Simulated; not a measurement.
Ideal-gas functions of B2FH5Si (`B[SiH](B)F`) at 298.15 K and 1 bar, from a frequency run at PBE0-D4/def2-TZVP.

Molar mass 73.75 g/mol, point group Cs (symmetry number 1), electronic degeneracy 1, moments of inertia 85.949, 86.81, 152.164 u Å². Harmonic wavenumbers (cm⁻¹, unscaled): 116, 186, 192, 213, 275, 504, 578, 581, 638, 671, 809, 887, 907, 923, 1148, 1159, 2160, 2585, 2592, 2680, 2682.

Use S(trans) = R[1.5 ln M + 2.5 ln T − 1.1517]; rotational temperatures θ = 24.2544 K / I; S(rot) = R[ln(√π/σ · √(T³/θAθBθC)) + 1.5]; for each mode x = 1.438777 ν̃/T, S = R[x/(eˣ − 1) − ln(1 − e⁻ˣ)] and H = RT x/(eˣ − 1); 1 cm⁻¹ = 0.0119627 kJ/mol; R = 8.31446 J/(mol·K).

Q: By hand: the entropy, in J/(mol·K).

A: Translation 162.5. Rotation: θ = 0.2822, 0.2794, 0.1594 K, giving 106.5. Vibration, mode by mode: 13.25, 9.49, 9.24, 8.44, 6.55, 2.71, 2.05, 2.02, 1.63, 1.43, 0.84, 0.62, 0.57, 0.53, 0.21, 0.20, 0.00, 0.00, 0.00, 0.00, 0.00, in all 59.8. Electronic 0.0. Sum 328.8 J/(mol·K).

Q: By hand: H − E and G − E in kJ/mol, counted from the electronic energy.

A: Zero-point energy ½ × 22486 × 0.0119627 = 134.5; thermal vibration 10.4; translation, rotation and pV give 4 RT = 9.9. H − E = 154.8 kJ/mol, and G − E = 154.8 − 298.15 × 328.8/1000 = 56.8 kJ/mol.

Vibration gives 18 % of the entropy, 13.2 J/(mol·K) of it from the mode under 150 cm⁻¹: soft modes count most, and the harmonic formula is weakest for them.

Wall times of runs on this molecule (9 atoms): PBE0-D4/def2-TZVP relaxation, 2.3 min; PBE0-D4/def2-TZVP vibrational analysis, 7 min. They ran on 2 threads of Intel Xeon at 2.5 GHz. The hosts were shared, so the times are rough. The program was a development build.
